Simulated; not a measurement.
Input:

Input:
```yaml
crystal:
  periodic: [false, false, false]
  atoms:
    - {symbol: Zn, position_ang: [-0.00000000, -0.00000000, -0.05266854]}
    - {symbol: H, position_ang: [0.00000000, 0.00000000, 1.58005619]}
basis:
  gaussian:
    orbitals: 6-31G
magnetization: {spin_polarized: true, initial_magnetization: 1}
correlation: {method: ccsd_t, electrons: outside_noble_gas}
```

Task: Predict the final energy.

Result: -1778.21037 Eh (CCSD(T)/6-31G).

The spin state was set by rule; other spins were not relaxed.
